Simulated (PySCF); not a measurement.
H₆Al₂O₄, singlet, at the geometry of the source list. Base run: HF/6-31G, polarisability (PySCF).

The PySCF input:
```python
from pyscf import gto, scf
from pyscf.prop import polarizability

mol = gto.M(
    atom='''
Al    1.26790000   -0.09350000   -0.02420000
Al   -1.27290000    0.09270000    0.03640000
H    -0.07830000    1.23850000    0.03930000
O     2.02770000    0.00210000    1.42150000
H     2.40600000    0.08250000    2.28360000
O     1.93580000    0.00740000   -1.51500000
H     2.21090000    0.01280000   -2.41720000
H     0.07380000   -1.23660000    0.00420000
O    -1.97650000   -0.04710000    1.50640000
H    -2.26040000   -0.11350000    2.40470000
O    -2.00330000    0.03360000   -1.42700000
H    -2.33090000    0.02100000   -2.31280000
''',
    basis='6-31g',
    verbose=4,
)

mf = scf.RHF(mol)
mf.kernel()
alpha = mf.Polarizability().polarizability()[2, 2]
print('alpha_zz =', alpha)
```

Each row names what was changed in the base input (with any setting that the change needs).

```json
[
 {"change": "base", "alpha_zz (bohr³)": "39.45", "basis functions": "74", "core-seconds (rough)": "3"},
 {"change": "functional = lda,vwn", "alpha_zz (bohr³)": "53.88", "basis functions": "74", "core-seconds (rough)": "10"},
 {"change": "basis = STO-3G", "alpha_zz (bohr³)": "38.64", "basis functions": "44", "core-seconds (rough)": "0.9"},
 {"change": "basis = 6-31G*", "alpha_zz (bohr³)": "43.84", "basis functions": "104", "core-seconds (rough)": "8"},
 {"change": "basis = cc-pVDZ", "alpha_zz (bohr³)": "(withheld)", "basis functions": "(withheld)", "core-seconds (rough)": "10"},
 {"change": "finite field (a.u.) = 2e-4; conv_tol = 1e-6", "alpha_zz (bohr³)": "39.26", "basis functions": "74", "core-seconds (rough)": "2"},
 {"change": "finite field (a.u.) = 0.005; conv_tol = 1e-11", "alpha_zz (bohr³)": "39.46", "basis functions": "74", "core-seconds (rough)": "3"},
 {"change": "finite field (a.u.) = 0.001; conv_tol = 1e-6", "alpha_zz (bohr³)": "39.45", "basis functions": "74", "core-seconds (rough)": "2"},
 {"change": "finite field (a.u.) = 0.001; conv_tol = 1e-11", "alpha_zz (bohr³)": "39.46", "basis functions": "74", "core-seconds (rough)": "3"},
 {"change": "finite field (a.u.) = 0.05; conv_tol = 1e-11", "alpha_zz (bohr³)": "40.18", "basis functions": "74", "core-seconds (rough)": "3"},
 {"change": "finite field (a.u.) = 0.02; conv_tol = 1e-11", "alpha_zz (bohr³)": "39.56", "basis functions": "74", "core-seconds (rough)": "3"},
 {"change": "functional = pbe0", "alpha_zz (bohr³)": "48.59", "basis functions": "74", "core-seconds (rough)": "30"}
]
```

Problem. Some entries are withheld; supply them.

Solution. 
- basis = cc-pVDZ, alpha_zz (bohr³): 48.13
- basis = cc-pVDZ, basis functions: 122

Finite-field rows take the second difference of the energy in a field along z; a small field with loose convergence shows SCF noise divided by the square of the field, and a large one adds hyperpolarisability.
